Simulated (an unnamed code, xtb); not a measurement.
One start relaxed at several levels (xtb for GFN2-xTB, else the unnamed code in def2-TZVP; correlated levels with the program's default frozen cores; the unnamed code runs unrestricted): [SiHF]+ (intended: bonds Si1–H2, Si1–F3), bond Si1-F3 stretched by 1.4 A.

```xyz
3

Si     0.6215     0.4447     0.7945
H      1.1310    -0.8587     0.3137
F     -1.7527     0.4140    -1.1082
```
Charge +1, spin multiplicity 2.

Bonds are judged by distance (1.2 times the sum of covalent radii, 1.32 for bridging hydrogen, 1.5 where pieces are held stiffly; atoms across a flat four-ring of two O, N, S or halogen bridges, and doubly bridged s-block atoms, are not joined).

The multiplicity alone is fixed; the levels may sit in different spatial states.

```csv
level,first stationary point,lowering from it (kcal/mol),final structure,point group,F–Si bonds (Å),Si–H bonds (Å),lowest mode (cm⁻¹),"rough cost (core-s, shared machine)"
GFN2-xTB,minimum,0.0,same bonds,Cs,1.566,1.463,420,-
HF,minimum,0.0,unit of HSi + F held by a long Si···F bond of 2.34 Å (total charge +1),Cs,-,1.492,102,40
MP2,minimum,0.0,same bonds,Cs,1.543,1.495,703,60
CCSD(T),minimum,0.0,same bonds,Cs,1.541,1.511,675,700
```

GFN2-xTB: This xTB method has no spin polarisation; the multiplicity only sets the occupations.
HF: Another start of this set ends 79.0 kcal/mol lower at this level (the intended structure, bonds Si1–H2, Si1–F3; Cs).
HF: <S²> is 0.85 against 0.75 for a pure state.
HF: Which piece holds the charge and spin is not read from the run.
MP2, CCSD(T): At the end point <S²> of the reference = 0.76.
